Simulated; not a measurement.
Results of a calculation; reference values are marked as such.
Exchange energies: the exact (Fock) value of the Kohn-Sham orbitals and density-functional approximations, in hartree. Species: B4+ 1s1; Li [He] 2s1; Ra [Rn] 7s2; Pb2+ [Hg]. Code: a radial shooting solver on a logarithmic mesh with Libxc functionals. Model: non-relativistic Kohn-Sham, PBE, spin-polarised, spherical densities, point nucleus. Every spin shell is full or empty, so the densities are truly spherical. Functionals are evaluated on that one density, not self-consistently.

functional       B4+        Li        Ra      Pb2+
exact       -1.55628  -1.77080  -401.304  -358.644
LDA          -1.3355   -1.5315   -386.51   -345.15
PBEsol       -1.4587   -1.6731   -394.20   -352.26
revPBE       -1.5478   -1.7760   -400.10   -357.71
PW86         -1.5522   -1.7830   -399.47   -357.21
OPTX         -1.5478   -1.7724   -409.14   -365.54
WC           -1.4945   -1.7143   -398.76   -356.42
B86b         -1.5398   -1.7676   -401.12   -358.63
G96          -1.5509   -1.7716   -403.02   -360.30
EV93         -1.6156   -1.8576   -398.97   -356.79
APBE         -1.5490   -1.7796   -402.06   -359.50
revTPSS      -1.5568   -1.7771   -397.55   -355.41
SCAN         -1.5570   -1.7737   -401.32   -358.82
MS2          -1.5572   -1.7819   -398.47   -356.24

Run times: 4 timed runs behind this took 0.06 to 0.31 s of wall time each, on one thread (processor not recorded).
